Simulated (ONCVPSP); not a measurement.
**Pseudopotential generation for Lu: ONCV, PBEsol, scalar-relativistic.**

| Quantity | Value |
| --- | --- |
| Element | Lu (Z = 71) |
| Generator | ONCVPSP 4.0.1 |
| Type | optimised norm-conserving Vanderbilt (ONCV) |
| Functional | PBEsol |
| Relativity | scalar-relativistic |
| Frozen core | [Kr] |
| Valence charge | 35 |
| Reference configuration | 4d10 4f14 5s2 5p6 5d2 6s1 |
| Partial waves | 5s+6s: rc 2.00 bohr, ncon 4, nbas 8, qcut 5.8 1/bohr, 2 projectors; 5p: rc 1.55 bohr, ncon 4, nbas 7, qcut 6.2 1/bohr, 2 projectors, debl 0.3 Ha; 4d+5d: rc 0.80 bohr, ncon 4, nbas 9, qcut 21.2 1/bohr, 2 projectors; 4f: rc 1.05 bohr, ncon 3, nbas 7, qcut 19.2 1/bohr, 2 projectors, debl 1.9 Ha |
| Local potential | polynomial inside 0.50 bohr (lpopt 5, dvloc0 3 Ha) |
| Core correction | Teter function, fcfact 4.25, rcfact 1.1 |

In the p channel the program set the typed energies aside and used -1.130, 0.250 Ha.

All-electron outer shells of the reference configuration (PBEsol, scalar-relativistic, ld1.x):

```
shell  level (eV)  outermost node (bohr)  outermost maximum (bohr)
   4p     -356.87                   0.25                      0.47
   4d     -190.81                   0.23                      0.48
   5s      -60.07                   0.57                      1.04
   5p      -30.75                   0.61                      1.19
   4f       -8.69                      –                      0.47
   6s       -4.44                   1.42                      3.12
   5d       -1.35                   0.68                      1.89
```

Does the generator finish with these settings?

Yes, a potential is produced and its reference levels are reproduced.

Estimate the cutoffs (Ha) at which the residual kinetic energy of the hardest occupied pseudo-wave falls to 1 and 0.1 mHa per electron.

153 Ha and 175 Ha.

What does a ghost test show?

Ghosts flagged at negative energy: s at -1149.3 eV, p at -578.6 eV; GHOST(+) flagged for s at 12.0 eV. A true bound ghost makes a file unfit for plane-wave use.

Its largest configuration-test error is +283 meV (4d10 4f13 5s2 5p6 5d1 6s2). 1 of 4 tests not solved or not reliable.

The ONCVPSP run behind this took 9.4 s of wall time on one thread (processor not recorded).
